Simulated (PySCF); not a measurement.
Species: In(PMe2H)Cl3, C₂H₇Cl₃InP.
Bonds: In1–P2, In1–Cl12, In1–Cl13, In1–Cl14, P2–C3, P2–C4. Hydrogens: H5 on P2; H6, H7, H8 on C3; H9, H10, H11 on C4.

Computed by this run: PBE0-D3(BJ)/def2-SVP geometry optimisation, gas phase, def2 core potentials past Kr in PySCF; density fitting, grid level 1; the optimiser is geomeTRIC in internal coordinates, started from a GFN2-xTB structure with every atom displaced at random (about 0.03 Å).

Step 1: E = -54189.6909 eV
```
atom  x, y, z in Å  |  force x, y, z in eV/Å
In1    -0.6611   -0.0733   -2.2092   -0.272  -0.035   0.201
P2     -0.5340   -0.0207    0.4281    0.437   0.067   0.096
C3      0.4788   -1.4382    0.9567    0.303  -0.034   0.225
C4      0.4071    1.4778    0.9289   -0.841  -0.300   0.226
H5     -1.6153   -0.0315    1.3467   -0.076   0.010  -0.184
H6     -0.0437   -2.3928    0.7993   -0.063   0.083  -0.041
H7      0.7962   -1.3474    2.0052   -0.172  -0.028   0.090
H8      1.3970   -1.4384    0.3551   -0.004   0.003  -0.252
H9      1.3014    1.5612    0.3064    0.191   0.034  -0.027
H10    -0.2601    2.3369    0.7721    0.119   0.108  -0.212
H11     0.6145    1.4206    2.0051    0.337   0.016  -0.012
Cl12    1.6917    0.0456   -2.3959    0.102  -0.040  -0.006
Cl13   -1.7979    1.9369   -2.5945   -0.102   0.124  -0.093
Cl14   -1.7938   -2.0806   -2.6608    0.041  -0.009  -0.010
```

Step 2: E = -54189.7410 eV
```
atom  x, y, z in Å  |  force x, y, z in eV/Å
In1    -0.6746   -0.0632   -2.1856   -0.216   0.099   0.098
P2     -0.5187   -0.0231    0.4344    0.260  -0.029   0.102
C3      0.4929   -1.4439    0.9629    0.061  -0.024   0.051
C4      0.3969    1.4736    0.9327   -0.200  -0.049   0.071
H5     -1.6278   -0.0367    1.3175   -0.049  -0.026  -0.126
H6     -0.0519   -2.3824    0.7778    0.007   0.066  -0.014
H7      0.7784   -1.3741    2.0219   -0.050  -0.018   0.024
H8      1.4036   -1.4414    0.3461   -0.007   0.000  -0.070
H9      1.3039    1.5432    0.3129   -0.025   0.006   0.054
H10    -0.2457    2.3443    0.7408    0.055   0.052  -0.110
H11     0.6377    1.4417    2.0045    0.139   0.008  -0.032
Cl12    1.6889    0.0587   -2.3735    0.002  -0.032  -0.008
Cl13   -1.8273    1.9470   -2.6058    0.005  -0.050  -0.024
Cl14   -1.7759   -2.0875   -2.6434    0.018  -0.003  -0.018
```

Question: Estimate the geometry and energy of step 3. (The exact step hangs on the optimiser's Hessian estimate; all steps are aligned on step 2, rigid shifts and turns removed.)

Answer: E = -54189.7599 eV, largest force 0.271 eV/Å
```
atom  x, y, z in Å  |  force x, y, z in eV/Å
In1    -0.6985   -0.0481   -2.1574   -0.037  -0.026   0.033
P2     -0.4946   -0.0280    0.4439    0.090  -0.029   0.049
C3      0.5087   -1.4534    0.9745   -0.147   0.028  -0.067
C4      0.3920    1.4777    0.9387    0.245   0.092  -0.069
H5     -1.6431   -0.0544    1.2713   -0.012  -0.028  -0.011
H6     -0.0531   -2.3727    0.7512    0.036   0.002   0.004
H7      0.7536   -1.4114    2.0443    0.056  -0.006  -0.008
H8      1.4194   -1.4461    0.3573    0.040  -0.003   0.043
H9      1.3123    1.5301    0.3292   -0.128  -0.029   0.046
H10    -0.2239    2.3560    0.6968   -0.016  -0.019   0.005
H11     0.6590    1.4797    2.0051   -0.053  -0.002   0.000
Cl12    1.6717    0.0687   -2.3580   -0.029  -0.015  -0.006
Cl13   -1.8557    1.9422   -2.6092   -0.036   0.046  -0.009
Cl14   -1.7672   -2.0841   -2.6444   -0.007  -0.012  -0.010
```

The energy changes by -0.0189 eV. The first-order estimate −F·Δx gives -0.0397 eV and the mean of the old and new forces, exact on a quadratic surface, -0.0196 eV. The step makes an angle of 53° with the force vector and moves no atom by more than 0.052 Å.

The cost below is that of the whole optimisation. On an Arm Neoverse V2 with one thread, shared host, this took 4.5 min wall and 0.70 GiB of memory at its peak.
